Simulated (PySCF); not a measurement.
## Nuclear quadrupole coupling in `CC(=O)[SiH2][Si@H]([SiH3])S[SiH3]`

Compound: C2H12OSSi4.
Z-matrix (Å and degrees, GFN2-xTB geometry), rows numbered from 1:
```
C 
C   1  1.4980
O   2  1.2175  1  121.83
Si  2  1.9256  1  119.75  3   179.87
Si  4  2.3214  2   96.60  1  -162.37
Si  5  2.3335  4  113.71  2   -37.24
S   5  2.1947  4  109.56  2  -165.81
Si  7  2.1271  5  105.04  4    73.72
H   1  1.0880  2  111.79  3     4.00
H   1  1.0882  2  108.42  3  -117.07
H   1  1.0875  2  109.04  3   126.16
H   4  1.4702  2  106.01  1   -32.60
H   4  1.4732  2  104.05  1    76.49
H   5  1.4725  4  107.50  2    90.59
H   6  1.4568  5  110.47  4    90.36
H   6  1.4639  5  110.25  4   -33.31
H   6  1.4740  5  111.58  4  -150.88
H   8  1.4588  7  108.73  5    55.93
H   8  1.4609  7  108.25  5   -63.72
H   8  1.4516  7  104.09  5   176.59
```

Field gradients from the PBE0/pcSseg-1 density (PySCF, non-relativistic), principal values in atomic units, ordered |Vxx| ≤ |Vyy| ≤ |Vzz|:

```
atom     Vxx     Vyy      Vzz
  O3  0.4873  1.4994  -1.9867
  S7  0.3203  1.3964  -1.7167
```

Task: Find the asymmetry η = (Vxx − Vyy)/Vzz and the couplings χ = eQV/h (234.96 MHz × Q in barn × V in au), with Q(17O) = −0.0256 b, Q(33S) = −0.0678 b.

Result: 
```
atom            environment  nucleus     η  χzz (MHz)  χxx (MHz)  χyy (MHz)
  O3        carbonyl oxygen      17O  0.51      11.95      -2.93      -9.02
  S7  sulfur bonded to 2 Si      33S  0.63      27.35      -5.10     -22.25
```

The tensor is traceless: Vxx + Vyy + Vzz = 0.

Task: What is Vzz at S7 in SI units (1 au = 9.71736 × 10²¹ V/m²)?

Result: -1.7167 au = -16.682 × 10²¹ V/m².

Task: And the gradient at the other heavy atoms, for which no coupling is worked out here?

Result: 
```csv
atom,environment,Vzz (au),η
C1,methyl carbon next to a carbonyl,-0.061,0.48
C2,carbonyl carbon,0.628,0.21
Si4,SiH2 silicon,0.244,0.74
Si5,SiH silicon,0.613,0.48
Si6,SiH3 silicon,0.233,0.65
Si8,SiH3 silicon,0.553,0.12
```

Task: What couplings would deuterons (Q(2H) = 0.00286 b) have in place of the hydrogens, at this geometry?

Result: 
```tsv
atom	bonded to	bond length (Å)	Vzz (au)	η	χzz (kHz)
H9	C1	1.088	0.3109	0.01	209
H10	C1	1.088	0.3124	0.03	210
H11	C1	1.087	0.3134	0.04	211
H12	Si4	1.470	0.1593	0.03	107
H13	Si4	1.473	0.1579	0.01	106
H14	Si5	1.472	0.1584	0.03	106
H15	Si6	1.457	0.1703	0.03	114
H16	Si6	1.464	0.1653	0.03	111
H17	Si6	1.474	0.1563	0.01	105
H18	Si8	1.459	0.1640	0.03	110
H19	Si8	1.461	0.1631	0.02	110
H20	Si8	1.452	0.1701	0.02	114
```

Isolated species at its GFN2-xTB geometry (one conformer only). GFN2-xTB bond lengths can be off by several hundredths of an ångström, more for odd bonds, and the gradients follow them. These gradients aren't converged with respect to the basis.

Time and hardware: the PBE0/pcSseg-1 NMR shielding run behind this (20 atoms in its input) took 1.7 min of wall time on one thread of Arm Neoverse N1, with a peak memory of 1.1 GiB. The host was shared with other jobs, which can slow a run.
